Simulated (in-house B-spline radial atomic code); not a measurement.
Ionisation energies along the 64-electron series, configuration [Kr] 4d10 4f14 5s2 5p2, as differences of self-consistent energies. Dirac energy differences include first-order Breit, QED and recoil terms. NIST's values go from ground level to ground level; the uncertainty of those that are theory runs from under 0.1 % in few-electron ions to several per cent in heavy many-electron ones. Computed with a B-spline radial code for spherical atoms: Dirac-Hartree-Fock, average of the configuration, finite nuclei.

| ion | configuration after | ionisation energy (eV) | IE/(q+1)² (eV) | Breit and QED recoil part (eV) | tabulated value (eV) | tabulated kind | computed minus tabulated (eV) |
| --- | --- | --- | --- | --- | --- | --- | --- |
| Po20+ | [Kr] 4d10 4f14 5s2 5p1 | 522.4 | 1.1845 | -0.58561 | 560 | tabulated theory | -37.6 |
| At21+ | [Kr] 4d10 4f14 5s2 5p1 | 561.6 | 1.1603 | -0.63673 | 600 | tabulated theory | -38.4 |
| Rn22+ | [Kr] 4d10 4f14 5s2 5p1 | 602.1 | 1.1382 | -0.69073 | 640 | tabulated theory | -37.9 |
| Fr23+ | [Kr] 4d10 4f14 5s2 5p1 | 643.9 | 1.1179 | -0.74771 | 690 | tabulated theory | -46.1 |
| Ra24+ | [Kr] 4d10 4f14 5s2 5p1 | ? | ? | ? | ? | tabulated theory | ? |
| Ac25+ | [Kr] 4d10 4f14 5s2 5p1 | ? | ? | ? | ? | tabulated theory | ? |
| Th26+ | [Kr] 4d10 4f14 5s2 5p1 | 777.0 | 1.0658 | -0.93745 | 830 | tabulated theory | -53.0 |
| Pa27+ | [Kr] 4d10 4f14 5s2 5p1 | 823.9 | 1.0509 | -1.0073 | 880 | tabulated theory | -56.1 |
| U28+ | [Kr] 4d10 4f14 5s2 5p1 | 872.1 | 1.037 | -1.0807 | 930 | tabulated theory | -57.9 |
| Np29+ | [Kr] 4d10 4f14 5s2 5p1 | 921.7 | 1.0241 | -1.1576 | 980 | tabulated theory | -58.3 |
| Pu30+ | [Kr] 4d10 4f14 5s2 5p1 | 972.5 | 1.012 | -1.2383 | 1030 | tabulated theory | -57.5 |
| Am31+ | [Kr] 4d10 4f14 5s2 5p1 | 1024.7 | 1.0006 | -1.3228 | 1090 | tabulated theory | -65.3 |
| Cm32+ | [Kr] 4d10 4f14 5s2 5p1 | ? | ? | ? | ? | tabulated theory | ? |
| Bk33+ | [Kr] 4d10 4f14 5s2 5p1 | 1132.9 | 0.98005 | -1.5039 | 1200 | tabulated theory | -67.1 |
| Cf34+ | [Kr] 4d10 4f14 5s2 5p1 | 1189.1 | 0.97068 | -1.6008 | 1250 | tabulated theory | -60.9 |
| Es35+ | [Kr] 4d10 4f14 5s2 5p1 | 1246.6 | 0.96186 | -1.7021 | 1310 | tabulated theory | -63.4 |

(1) Fill in the row of Ra24+.

(2) Fill in the row of Ac25+.

(3) Fill in the row of Cm32+.

Where a p, d or f electron is removed, the computed value is a mean over both j, so part of the spin-orbit splitting enters the gap to the tabulated one, beside averaging over terms, missing correlation and the tabulated value's own uncertainty.

## Answers

(1) ionisation energy (eV): 687.0; IE/(q+1)² (eV): 1.0992; Breit and QED recoil part (eV): -0.80775; tabulated value (eV): 740; computed minus tabulated (eV): -53.0.

(2) ionisation energy (eV): 731.3; IE/(q+1)² (eV): 1.0819; Breit and QED recoil part (eV): -0.87096; tabulated value (eV): 780; computed minus tabulated (eV): -48.7.

(3) ionisation energy (eV): 1078.1; IE/(q+1)² (eV): 0.99001; Breit and QED recoil part (eV): -1.4113; tabulated value (eV): 1140; computed minus tabulated (eV): -61.9.

Run times: 32 timed runs behind this needed 0.53 to 1.7 s of wall time each (median 1 s), on one thread (processor not recorded).
